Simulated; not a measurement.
Coupled-cluster diagnostics for GeC₆⁺.

Geometry of the doublet (PBE0-D4/def2-SVP):

Cartesian coordinates in Å:
```
Ge 2.0508 0.6811 0.8393
C 1.2217 -0.9352 0.0504
C -1.4290 0.1231 -0.3845
C 0.1266 -1.3835 -0.4260
C -1.1391 -1.0891 -0.7044
C -1.0224 1.2737 0.1225
C 0.1913 1.3299 0.5027
```

Correlated methods freeze 15 core orbitals; core or outer-core shells of Ge are correlated, in sets that lack core-valence functions. Another isomer (doublet) lies 0.43 eV lower at PBE0-D4/def2-TZVP; other spin states weren't run for this one.

Estimate the CCSD(T) correlation energy, the shares of MP2 and (T), T1 and the reference's ⟨S²⟩ for: charge 1, doublet, own geometry in def2-SVP; and the rough time on 4 threads of Arm Neoverse V1 on a shared host.


| state | basis | correlation (eV) | MP2 share (%) | (T) share (%) | T1 | ⟨S²⟩ (pure) | wall time | remarks |
| --- | --- | --- | --- | --- | --- | --- | --- | --- |
| charge 1, doublet, own geometry | def2-SVP | -25.921 | 84.9 | 6.2 | 0.067 | 2.12 (0.75) | 47 s | large T1, spin-contaminated |
Customary marks for T1 are 0.02 (closed shells), 0.045 (open shells) and about 0.05 (3d metals). T1 exceeds 0.02 in 1 of 1 rows and 0.045 in 1; the higher it lies, the less the single-reference result can be trusted.
